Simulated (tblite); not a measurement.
Species: C4H12SeSi.
Numbering: `[CH3:1][C:2]([CH3:3])([CH3:4])[Se:5][SiH3:6]` (hydrogens: H7, H8, H9 on C1; H10, H11, H12 on C3; H13, H14, H15 on C4; H16, H17, H18 on Si6)

Computed with GFN2-xTB (tblite), gas phase: L-BFGS steps from a force-field or distance-geometry start until the largest atomic force falls under 0.01 eV/Å.

At the end of the run (lengths in Å): C2–Se5 2.042, C3–H10 1.089, C1–H8 1.089, C3–H12 1.089, C2–C3 1.522, C4–H15 1.090, Se5–Si6 2.266, C3–C2–Se5 105.6°, C1–C2–C3 110.9°, C1–C2–Se5 109.0°, C2–Se5–Si6 103.8°, C1–C2–Se5–Si6 -55°, H16–Si6–Se5–C2 -174°, H7–C1–C2–C3 -58°.

Task: These geometries were met on the way; a selection of coordinates is given. Order them by energy above the end point, lowest first.
A. C2–Se5 1.946, C3–H10 1.131, C1–H8 1.126, C3–H12 1.126, C2–C3 1.488, C4–H15 1.123, Se5–Si6 2.285, C3–C2–Se5 113.3°, C1–C2–C3 113.6°, C1–C2–Se5 104.4°, C2–Se5–Si6 105.6°, C1–C2–Se5–Si6 -40°, H16–Si6–Se5–C2 160°, H7–C1–C2–C3 -39°
B. C2–Se5 2.036, C3–H10 1.090, C1–H8 1.090, C3–H12 1.089, C2–C3 1.521, C4–H15 1.088, Se5–Si6 2.267, C3–C2–Se5 105.7°, C1–C2–C3 110.0°, C1–C2–Se5 108.7°, C2–Se5–Si6 103.4°, C1–C2–Se5–Si6 -45°, H16–Si6–Se5–C2 163°, H7–C1–C2–C3 -44°
C. C2–Se5 2.074, C3–H10 1.096, C1–H8 1.097, C3–H12 1.094, C2–C3 1.527, C4–H15 1.094, Se5–Si6 2.281, C3–C2–Se5 109.6°, C1–C2–C3 114.2°, C1–C2–Se5 106.8°, C2–Se5–Si6 100.5°, C1–C2–Se5–Si6 -40°, H16–Si6–Se5–C2 161°, H7–C1–C2–C3 -37°
D. C2–Se5 2.038, C3–H10 1.087, C1–H8 1.084, C3–H12 1.087, C2–C3 1.535, C4–H15 1.089, Se5–Si6 2.276, C3–C2–Se5 106.4°, C1–C2–C3 111.3°, C1–C2–Se5 107.1°, C2–Se5–Si6 102.4°, C1–C2–Se5–Si6 -44°, H16–Si6–Se5–C2 162°, H7–C1–C2–C3 -43°
E. C2–Se5 2.025, C3–H10 1.087, C1–H8 1.078, C3–H12 1.080, C2–C3 1.532, C4–H15 1.086, Se5–Si6 2.294, C3–C2–Se5 110.6°, C1–C2–C3 116.3°, C1–C2–Se5 104.7°, C2–Se5–Si6 102.7°, C1–C2–Se5–Si6 -40°, H16–Si6–Se5–C2 160°, H7–C1–C2–C3 -38°

Result: B (0.076 eV), D (0.128 eV), C (0.220 eV), E (0.376 eV), A (0.652 eV).

| step | E above end (eV) | rms distance from the end, all atoms (Å) | largest force (eV/Å) | rms shift of all bonds from the end (Å) |
| --- | --- | --- | --- | --- |
| 15 | 0.076 | 0.257 | 0.197 | 0.002 |
| 11 | 0.128 | 0.285 | 0.323 | 0.007 |
| 7 | 0.220 | 0.325 | 0.414 | 0.010 |
| 2 | 0.376 | 0.357 | 0.603 | 0.009 |
| 0 | 0.652 | 0.365 | 1.905 | 0.032 |

Rows stand in the order of the answer.

The GFN2-xTB geometry optimisation behind this (18 atoms in its input) took 0.72 s of wall time on one thread of Arm Neoverse V1, with a peak memory of 0.18 GiB. The host was shared with other jobs, which can slow a run.
